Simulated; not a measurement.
Consider the formal exchange of groups at a B–B bond: `BB[SiH2]C` + `CC(F)[SiH3]` → `BC(C)(F)[SiH3]` + `B[SiH2]C`.

Program: an electronic-structure code. Geometries: PBE0-D4/def2-TZVP. ΔE: electronic, gas phase. CCSD(T)/CBS adds triple-zeta CCSD(T) − MP2 to the extrapolated MP2 energy (def2 sets, frozen cores). Functionals use def2-TZVPP. One conformer a species, not always the lowest.

CCSD(T)/CBS gives +6.0 kJ/mol.

Question: Another level gave +19.6 kJ/mol. Which?
A. MP2/def2-TZVPP
B. BLYP/def2-TZVPP
C. LDA (SPW92)/def2-TZVPP
D. PBE-D4/def2-TZVPP

Answer: B. BLYP 19.6, LDA (SPW92) 5.3, PBE-D4 11.6, MP2/def2-TZVPP 0.0 kJ/mol.

Largest T1 diagnostic among the species: 0.013.

From BLYP to BHLYP (50 % exact exchange), in def2-TZVPP and without D4, ΔE moves by −4.3 kJ/mol. The D4 term adds −4.6 kJ/mol with B3LYP and −2.3 kJ/mol with PBE0; it sums over pairs of atoms, weighted by their polarisabilities, and B3LYP, whose exchange is more repulsive, gets the larger term.

B3LYP here is the variant with VWN-RPA as its local correlation; programs differ in this.

CCSD(T)/CBS has its own doubt, a few kJ/mol and more with outer-core shells, so smaller differences from it don't rank the levels.

Wall times of runs on species here (10 to 13 atoms): PBE-D4/def2-TZVPP single point (4 runs), 1.1 to 4 s each; CCSD(T)/def2-TZVPP single point (4 runs), 36 s to 10 min each. They ran on 2 to 4 threads of various AMD EPYC and Arm Neoverse processors. The hosts were shared, and the program was a development build.
